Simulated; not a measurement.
A nucleus of charge 111.2 with 111 electrons, 111 electrons, occupied as [Rn] 5f14 6d10 7s1. Method: scalar-relativistic Kohn-Sham, PBE, spin-polarised, spherical densities, point nucleus; open shells are filled with parallel spins first (spin-orbit coupling, left out, can overturn this in heavy ions); computed with a radial shooting solver on a logarithmic mesh with Libxc functionals.

Radial electron density D(r) = 4 pi r^2 rho(r):

```
   r/bohr * D(r) (the largest magnitude, 232, reaches the edge; | marks zero)
 0.001338 |                    *
 0.001829 |                          *
 0.002498 |                                *
 0.003413 |                                     *
 0.004662 |                                        *
  0.00637 |                                        *
 0.008702 |                                    *
  0.01189 |                                  *
  0.01624 |                                     *
  0.02219 |                                               *
  0.03007 |                                                      *
  0.04108 |                                                 *
  0.05612 |                                          *
  0.07667 |                                                  *
   0.1047 |                                                   *
   0.1431 |                                     *
   0.1955 |                                        *
   0.2671 |                                  *
   0.3649 |                 *
   0.4985 |                 *
    0.681 |            *
   0.9303 |      *
    1.261 |   *
    1.723 | *
    2.353 |*
    3.215 *
    4.392 *
        6 *
    8.197 *
```

D(r) has 5 maxima, at r = 0.00526, 0.0313, 0.0914, 0.215, 0.494 bohr, and minima at 0.0123, 0.0557, 0.156, 0.411 bohr, inside which lie 1.77, 10.48, 30.29, 62.85 electrons.

Timing: the calculation behind this took 0.42 s (wall time) on one thread (processor not recorded).
